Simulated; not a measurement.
Results of a calculation; reference values are marked as such.
The francium ion Fr84+, configuration [He] 2s1. Code: a radial shooting solver on a logarithmic mesh with Libxc functionals. Model: scalar-relativistic Kohn-Sham, exchange-only LDA, spin-polarised, spherical densities, point nucleus; open shells are filled with parallel spins first (spin-orbit coupling, left out, can overturn this in heavy ions).

Normalised radial functions P(r) = r R(r), r in bohr:

r,1s up,2s up,2s down
0.0006368,1.9335,0.7692,0.7692
0.0008425,2.3579,0.9348,0.9349
0.001115,2.8589,1.1280,1.1281
0.001475,3.4401,1.3482,1.3483
0.001936,4.0781,1.5835,1.5836
0.002562,4.7955,1.8363,1.8364
0.003389,5.5413,2.0780,2.0780
0.004485,6.2566,2.2711,2.2711
0.005934,6.8513,2.3584,2.3584
0.007851,7.2050,2.2611,2.2608
0.01039,7.1824,1.8846,1.8840
0.01374,6.6711,1.1415,1.1402
0.01819,5.6432,-0.0030,-0.0050
0.02406,4.2186,-1.4598,-1.4624
0.03184,2.6783,-2.9517,-2.9535
0.04212,1.3700,-4.0240,-4.0231
0.05574,0.5265,-4.2225,-4.2193
0.07375,0.1386,-3.4246,-3.4230
0.09758,0.0221,-2.0606,-2.0632
0.1291,0.0018,-0.8554,-0.8596
0.1708,0.0001,-0.2206,-0.2229

1s up: eigenvalue -113123 eV, 0 radial nodes, <r> = 0.0147 bohr, 90 % of the charge inside 0.0271 bohr. 2s up: eigenvalue -28598 eV, 1 radial node at r = 0.0182 bohr, <r> = 0.0598 bohr, 90 % of the charge inside 0.0926 bohr. 2s down (empty): eigenvalue -28450 eV, 1 radial node at r = 0.0182 bohr, <r> = 0.0598 bohr, 90 % of the charge inside 0.0927 bohr.

The run behind this needed 0.04 s (wall time) on one thread (processor not recorded).
